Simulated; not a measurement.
The cluster IrC6⁻, relaxed as a singlet with RKS r2SCAN-D4/def2-SVPD, starting from the GFN2-xTB geometry. Force threshold 0.02 eV/Å.

In the def2 sets Ir takes a core potential; there is no spin–orbit coupling. The structure comes from a short search, and lower isomers may exist.

Start:

Cartesian coordinates in Å:
```
Ir -0.909 -1.774 0.355
C 1.248 1.008 -0.113
C 1.071 -1.508 0.518
C 0.066 1.424 -0.361
C 1.350 -0.297 0.239
C -1.565 -0.042 -0.178
C -1.261 1.188 -0.459
```

```tsv
step	energy (eV)	largest force component (eV/Å)	SCF passes
1	-9048.0799	3.506	27
2	-9048.5332	1.796	31
3	-9048.6215	0.665	33
4	-9048.6400	0.603	26
5	-9048.6625	0.378	26
6	-9048.6638	0.108	26
7	-9048.6647	0.022	26
8	-9048.6647	0.009	27
```

Force components are those of the run's own axes.

End:

```xyz
7

Ir   -0.8405   -1.6702    0.3336
C     1.2614    1.0000   -0.1095
C     1.0185   -1.5361    0.5210
C     0.0241    1.3350   -0.3439
C     1.3332   -0.2868    0.2338
C    -1.4984   -0.0673   -0.1614
C    -1.2983    1.2255   -0.4736
```

By distances, no bond broke or formed. The bond that changes most is Ir1–C3, from 2.00 to 1.87 Å (atoms count from 1). The end is the same structure that another start reached, the lowest one found.

No frequencies were taken in this run, so the end may be a saddle point.

Hardware: 4 threads of Arm Neoverse V1 on a shared host. Wall time 20 s.
